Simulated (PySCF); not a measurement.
H6Al2O2, singlet, geometry from GFN2-xTB (such geometries of metal compounds can be far from the true shape). Base run: PySCF with M062X/6-31G*.

The PySCF input:
```python
from pyscf import gto, scf, dft, solvent

mol = gto.Mole()
mol.atom = '''
    Al    1.368493    0.159609   -0.007576
    Al   -1.368493   -0.159609    0.007576
    O    -0.140822    1.207101   -0.006625
    H    -0.251663    2.157210   -0.011840
    H     2.074450    0.249450    1.355866
    H     2.061241    0.232900   -1.378761
    O     0.140822   -1.207101    0.006625
    H     0.251663   -2.157210    0.011840
    H    -2.061241   -0.232900    1.378761
    H    -2.074450   -0.249450   -1.355866
'''
mol.basis = '6-31g*'
mol.charge = 0
mol.spin = 0
mol.verbose = 4
mol.build()

mf = dft.RKS(mol)
mf.xc = 'm062x'
mf.kernel()
mf.analyze()
```

Base: HOMO-LUMO gap (eV) 9.06.

A changed run: ΔE vs base (kJ/mol) -17.49; HOMO-LUMO gap (eV) 9.25.

Task: Name the change that produced these shifts.
A. model = COSMO; solvent = n-hexane
B. model = IEF-PCM; solvent = n-hexane; r_probe = 0.5
C. model = IEF-PCM; solvent = n-hexane; vdw_scale = 1.1
D. model = IEF-PCM; solvent = 2-propanol
E. model = IEF-PCM; solvent = dimethylsulfoxide

Result: A, model = COSMO; solvent = n-hexane

The base is the gas phase, so ΔE is the electrostatic part of solvation at a fixed geometry, without cavity and dispersion terms.
